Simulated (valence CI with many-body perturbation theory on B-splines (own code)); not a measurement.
## Pa⁴²⁺: M1 decay

Level of theory: relativistic CI+MBPT: three valence electrons over a frozen Dirac-Fock core [Kr] 4d10, a basis of 8 s, 8 p, 9 d, 9 f, 6 g, 3 h, 2 i functions for each j, with the one-electron correlation potential Σ1 (screened to all orders), the two-electron term Σ2, the three-electron term Σ3, Breit, model QED; selected single and double excitations, second order for the rest, scaled by the run's own slope (own B-spline code, finite nucleus).

The last digits are not significant, and no measured levels were compared; by estimate large intervals hold to a few tenths of a per cent, small ones and those within an open d or f shell to about a per cent. Core correlation moves these levels by up to 6900 cm⁻¹, and in measured spectra 5 to 20 % of such shifts remained as error; rates that hang on mixing are uncertain with them. Only levels of the ground parity were solved; by the run's estimate the other parity begins above the list, which can be wrong where configurations are misplaced.

Lines 51 to 100 of 120 in falling wavelength, among levels below 64.611 eV, chosen from the decays that carry over 1 % of a level's rate. Wavelengths and rates use the calculated energies. S is in atomic units (e²a₀⁴ for E2 and M2, e²a₀⁶ for E3), for M1 in squared Bohr magnetons. Weak lines are less certain than strong ones. Lines between different terms over intervals too small for the method are left out, as are lines whose strength nearly cancels.

Levels are named by their leading jj configuration (3d3/2^4 stands for four electrons in 3d with j = 3/2), which in mixed levels can hold well under half, so a name can repeat and another be missing. Letters in brackets count levels of one name in rising energy.

| λ vac (nm) | Upper | Lower | Type | A (s⁻¹) | S (a.u.) |
| --- | --- | --- | --- | --- | --- |
| 97.90 | (4f5/2 4f7/2^2) J=7/2 [b] | (4f5/2 4f7/2^2) J=7/2 [a] | M1 | 9.16e+02 | 2.55e-01 |
| 97.66 | (4f5/2 4f7/2^2) J=7/2 [a] | (4f5/2^2 4f7/2) J=7/2 [a] | M1 | 8.07e+03 | 2.23e+00 |
| 97.26 | (4f5/2^2 4f7/2) J=3/2 [b] | (4f5/2^3) J=5/2 | M1 | 5.61e+03 | 7.65e-01 |
| 96.82 | (4f5/2^2 4f7/2) J=5/2 [b] | (4f5/2^3) J=5/2 | M1 | 9.34e+03 | 1.89e+00 |
| 96.33 | (4f5/2 4f7/2^2) J=9/2 [c] | (4f5/2 4f7/2^2) J=9/2 [a] | M1 | 4.87e+03 | 1.61e+00 |
| 94.73 | (4f5/2 4f7/2^2) J=7/2 [a] | (4f5/2^2 4f7/2) J=5/2 [a] | M1 | 2.38e+04 | 6.01e+00 |
| 94.21 | (4f5/2 4f7/2^2) J=5/2 [a] | (4f5/2^2 4f7/2) J=7/2 [b] | M1 | 2.88e+03 | 5.36e-01 |
| 93.20 | (4f5/2 4f7/2^2) J=13/2 [b] | (4f5/2^2 4f7/2) J=11/2 [b] | M1 | 5.01e+03 | 2.10e+00 |
| 91.44 | (4f5/2 4f7/2^2) J=15/2 | (4f5/2^2 4f7/2) J=13/2 | M1 | 1.23e+04 | 5.60e+00 |
| 91.08 | (4f5/2^2 4f7/2) J=7/2 [c] | (4f5/2^2 4f7/2) J=7/2 [b] | M1 | 1.59e+03 | 3.57e-01 |
| 89.82 | (4f5/2^2 4f7/2) J=9/2 [b] | (4f5/2^2 4f7/2) J=11/2 [a] | M1 | 2.35e+02 | 6.30e-02 |
| 89.37 | (4f5/2 4f7/2^2) J=9/2 [b] | (4f5/2^2 4f7/2) J=7/2 [b] | M1 | 2.12e+04 | 5.60e+00 |
| 88.21 | (4f5/2 4f7/2^2) J=11/2 [a] | (4f5/2^2 4f7/2) J=13/2 | M1 | 2.20e+03 | 6.70e-01 |
| 87.13 | (4f5/2 4f7/2^2) J=3/2 [a] | (4f5/2^2 4f7/2) J=3/2 [a] | M1 | 2.87e+04 | 2.81e+00 |
| 86.41 | (4f5/2 4f7/2^2) J=3/2 [b] | (4f5/2^2 4f7/2) J=5/2 [b] | M1 | 5.20e+03 | 4.98e-01 |
| 86.06 | (4f5/2 4f7/2^2) J=3/2 [b] | (4f5/2^2 4f7/2) J=3/2 [b] | M1 | 1.08e+04 | 1.02e+00 |
| 85.72 | (4f5/2 4f7/2^2) J=3/2 [a] | (4f5/2^2 4f7/2) J=5/2 [a] | M1 | 4.49e+03 | 4.19e-01 |
| 85.19 | (4f5/2 4f7/2^2) J=3/2 [b] | (4f5/2^2 4f7/2) J=1/2 | M1 | 1.96e+04 | 1.80e+00 |
| 84.47 | (4f5/2 4f7/2^2) J=7/2 [c] | (4f5/2 4f7/2^2) J=7/2 [a] | M1 | 3.66e+02 | 6.54e-02 |
| 84.10 | (4f5/2 4f7/2^2) J=9/2 [a] | (4f5/2^2 4f7/2) J=9/2 [a] | M1 | 2.47e+04 | 5.46e+00 |
| 80.84 | (4f5/2 4f7/2^2) J=13/2 [a] | (4f5/2^2 4f7/2) J=11/2 [a] | M1 | 4.14e+04 | 1.14e+01 |
| 80.17 | (4f5/2 4f7/2^2) J=7/2 [c] | (4f5/2 4f7/2^2) J=9/2 [a] | M1 | 3.34e+02 | 5.11e-02 |
| 79.84 | (4f5/2 4f7/2^2) J=7/2 [a] | (4f5/2^2 4f7/2) J=9/2 [a] | M1 | 5.22e+02 | 7.88e-02 |
| 79.01 | (4f5/2^2 4f7/2) J=9/2 [a] | (4f5/2^3) J=9/2 | M1 | 1.86e+04 | 3.39e+00 |
| 78.21 | (4f5/2 4f7/2^2) J=5/2 [b] | (4f5/2^2 4f7/2) J=5/2 [b] | M1 | 2.18e+04 | 2.32e+00 |
| 77.93 | (4f5/2 4f7/2^2) J=5/2 [b] | (4f5/2^2 4f7/2) J=3/2 [b] | M1 | 1.06e+04 | 1.12e+00 |
| 77.90 | (4f5/2 4f7/2^2) J=11/2 [a] | (4f5/2^2 4f7/2) J=9/2 [a] | M1 | 1.41e+04 | 2.97e+00 |
| 77.32 | (4f5/2 4f7/2^2) J=5/2 [a] | (4f5/2^2 4f7/2) J=7/2 [a] | M1 | 8.03e+03 | 8.26e-01 |
| 76.56 | (4f5/2 4f7/2^2) J=5/2 [a] | (4f5/2^2 4f7/2) J=3/2 [a] | M1 | 7.63e+03 | 7.61e-01 |
| 76.00 | (4f5/2 4f7/2^2) J=13/2 [b] | (4f5/2^2 4f7/2) J=15/2 | M1 | 2.33e+03 | 5.32e-01 |
| 75.55 | (4f7/2^3) J=15/2 | (4f5/2 4f7/2^2) J=13/2 [a] | M1 | 3.44e+04 | 8.80e+00 |
| 75.47 | (4f5/2 4f7/2^2) J=5/2 [a] | (4f5/2^2 4f7/2) J=5/2 [a] | M1 | 2.99e+03 | 2.86e-01 |
| 75.20 | (4f5/2^2 4f7/2) J=7/2 [c] | (4f5/2^2 4f7/2) J=7/2 [a] | M1 | 4.46e+02 | 5.62e-02 |
| 74.03 | (4f5/2 4f7/2^2) J=9/2 [b] | (4f5/2^2 4f7/2) J=7/2 [a] | M1 | 1.26e+03 | 1.89e-01 |
| 73.52 | (4f5/2^2 4f7/2) J=1/2 | (4f5/2^3) J=3/2 | M1 | 1.40e+04 | 4.13e-01 |
| 72.88 | (4f5/2^2 4f7/2) J=3/2 [b] | (4f5/2^3) J=3/2 | M1 | 4.67e+02 | 2.68e-02 |
| 72.64 | (4f5/2^2 4f7/2) J=5/2 [b] | (4f5/2^3) J=3/2 | M1 | 8.23e+03 | 7.01e-01 |
| 72.23 | (4f5/2 4f7/2^2) J=17/2 | (4f5/2^2 4f7/2) J=15/2 | M1 | 1.14e+04 | 2.87e+00 |
| 70.17 | (4f5/2 4f7/2^2) J=9/2 [c] | (4f5/2^2 4f7/2) J=9/2 [b] | M1 | 5.37e+03 | 6.88e-01 |
| 68.68 | (4f5/2 4f7/2^2) J=1/2 | (4f5/2^2 4f7/2) J=3/2 [a] | M1 | 2.18e+03 | 5.25e-02 |
| 67.18 | (4f5/2 4f7/2^2) J=5/2 [b] | (4f5/2^2 4f7/2) J=7/2 [b] | M1 | 1.10e+04 | 7.44e-01 |
| 66.92 | (4f5/2^2 4f7/2) J=7/2 [a] | (4f5/2^3) J=9/2 | M1 | 4.15e+03 | 3.69e-01 |
| 66.65 | (4f5/2 4f7/2^2) J=9/2 [a] | (4f5/2^2 4f7/2) J=11/2 [a] | M1 | 5.00e+03 | 5.49e-01 |
| 66.27 | (4f5/2 4f7/2^2) J=11/2 [b] | (4f5/2^2 4f7/2) J=13/2 | M1 | 1.88e+03 | 2.43e-01 |
| 64.24 | (4f5/2 4f7/2^2) J=9/2 [c] | (4f5/2^2 4f7/2) J=11/2 [b] | M1 | 6.56e+03 | 6.44e-01 |
| 62.76 | (4f5/2 4f7/2^2) J=13/2 [b] | (4f5/2^2 4f7/2) J=13/2 | M1 | 5.17e+03 | 6.63e-01 |
| 62.69 | (4f5/2 4f7/2^2) J=11/2 [a] | (4f5/2^2 4f7/2) J=11/2 [a] | M1 | 5.25e+03 | 5.75e-01 |
| 62.36 | (4f5/2 4f7/2^2) J=7/2 [b] | (4f5/2^2 4f7/2) J=5/2 [b] | M1 | 1.33e+04 | 9.56e-01 |
| 61.32 | (4f5/2 4f7/2^2) J=3/2 [b] | (4f5/2^2 4f7/2) J=5/2 [a] | M1 | 7.85e+03 | 2.68e-01 |
| 61.18 | (4f5/2 4f7/2^2) J=7/2 [c] | (4f5/2^2 4f7/2) J=9/2 [b] | M1 | 1.44e+04 | 9.81e-01 |

Cost: the calculation behind this took 97 s (wall time) on one thread of Intel Xeon at 2.3 GHz. The host was shared with other jobs.
